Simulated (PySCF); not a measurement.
Po: ionisation energy

Po [Xe] 4f14 5d10 6s2 6p4 (3P) → Po⁺ [Xe] 4f14 5d10 6s2 6p3 (4S), as a difference of total energies. Computed with PySCF 2.14 in aug-cc-pVQZ-DK3 (10s9p7d4f2g, 118 functions), with scalar relativity by spin-free X2C-1e. The calculations carry no spin-orbit coupling.

| method | ionisation energy (eV) |
| --- | --- |
| UHF | 7.278 |
| M06-L | 8.355 |
| M06 | 8.426 |

Spin-orbit coupling is strong in these open shells (close to jj coupling). The scalar numbers leave it out and a first-order estimate fails, so it can dominate the gap to the real levels.

For comparison: 8.418 eV (measured; NIST Atomic Spectra Database, ionization energies).
